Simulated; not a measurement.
Abstraction of Cl: MgCl2 + SbCl2 → MgCl + SbCl3

Species: MgCl2 `[Cl][Mg][Cl]`, singlet; SbCl2 `[Cl][Sb][Cl]`, doublet; MgCl, doublet; SbCl3 (antimony trichloride) `[Cl][Sb]([Cl])[Cl]`, singlet. A radical takes Cl: the energy is the difference in strength between the Mg–Cl bond broken and the Sb–Cl bond made.

Shapes, held fixed at every level: PBE0-D4/def2-TZVP. Programs: an electronic-structure code. The zero-point and thermal change to 298 K, harmonic and unscaled (PBE0-D4/def2-TZVP), is -0.5 kJ/mol.

```
                level                   kind  ΔH(298 K) (kJ/mol)  less CCSD(T)/def2-TZVPP core time (sum over the molecules)
          HF/def2-SVP           Hartree–Fock              +160.1                    +29.1                                  –
    PBE-D4/def2-TZVPP                    GGA              +105.7                    -25.3                               15 s
 r2SCAN-D4/def2-TZVPP               meta-GGA              +122.7                     -8.3                               37 s
   PBE0-D4/def2-TZVPP          global hybrid              +116.7                    -14.3                               20 s
r2SCAN0-D4/def2-TZVPP          global hybrid              +130.5                     -0.5                               40 s
    B2PLYP/def2-TZVPP          double hybrid              +131.1                     +0.1                               32 s
   CCSD(T)/def2-TZVPP  coupled cluster or CI              +131.0                      0.0                            2.5 min
```

The highest level, CCSD(T)/def2-TZVPP, gives ΔH(298 K) = +131.0 kJ/mol; the levels span +105.7 to +160.1. The column of differences is taken from that level and isn't an error. No measured value is set beside it here. Open shells run unrestricted unless RO is named. For atoms past krypton def2 sets carry core potentials with scalar relativity. Correlated rows may include outer-core shells of Mg, Sb, which these sets cover unevenly. Core time is wall time times threads, on shared x86 and Arm servers, and rough.

Run times: 32 timed runs behind this (inputs of 2 to 4 atoms) took 0.35 to 58 s of wall time each (median 2.7 s), on 2 threads (processor not recorded). For example: CCSD(T)/def2-SVP single point (4 runs), 0.35 to 3.3 s each; PBE-D4/def2-TZVPP single point (4 runs), 0.55 to 3.9 s each; PBE0-D4/def2-TZVPP single point (4 runs), 0.65 to 5.5 s each; r2SCAN0-D4/def2-TZVPP single point (4 runs), 1.1 to 12 s each; CCSD(T)/def2-TZVPP single point (4 runs), 1.7 to 49 s each; PBE0-D4/def2-TZVP vibrational analysis (4 runs), 5.5 to 58 s each. Each time covers all that its run computed. The program was a development build.
